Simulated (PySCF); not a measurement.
Q: Write Cartesian coordinates for `[SiH3]c1cnncn1` as optimised with PBE0-D3(BJ)/def2-SVP.

A: 
```
atom  x, y, z in Å
Si1    1.6265    0.6293   -0.0766
C2    -0.2676    0.8115   -0.0236
C3    -0.9204    2.0556    0.0157
N4    -2.2421    2.1599    0.0543
N5    -2.9626    1.0583    0.0549
C6    -2.3287   -0.1095    0.0158
N7    -1.0103   -0.2965   -0.0235
H8     1.9673   -0.8172   -0.1115
H9     2.2082    1.2856    1.1324
H10    2.1446    1.3285   -1.2906
H11   -0.3680    3.0013    0.0168
H12   -2.9682   -0.9991    0.0170
```

Any rigid rotation of these coordinates is as good. Atoms count from 1 in this order. The 7 heavy atoms lie in one plane (0.001 Å rms). Si1 (SiH3 silicon) is tetrahedral (angles from 108.5° to 110.9°). N4 (pyridine-type nitrogen) is bent (angle 118.7°). The 6-membered ring C2–C3–N4–N5–C6–N7 has internal angles of 115.8° to 126.6° (sum 720°, against 720° for a flat polygon); it is planar, 0.00 Å rms from its mean plane, widest ring torsion 0°.

Bonds between heavy atoms (Å): Si1–C2 1.904, C2–C3 1.406, C3–N4 1.326, N4–N5 1.316, N5–C6 1.329, C6–N7 1.332, C2–N7 1.334.

The calculation used PySCF, PBE0-D3(BJ)/def2-SVP geometry optimisation, gas phase.

Point group: Cs (tolerance 0.08 Å). Not checked by PBE0-D3(BJ)/def2-SVP frequencies.

Timing: the PBE0-D3(BJ)/def2-SVP geometry optimisation behind this (12 atoms in its input) needed 65 s of wall time on one thread of Arm Neoverse N1, with a peak memory of 0.54 GiB. The host was shared, so the time is rough.
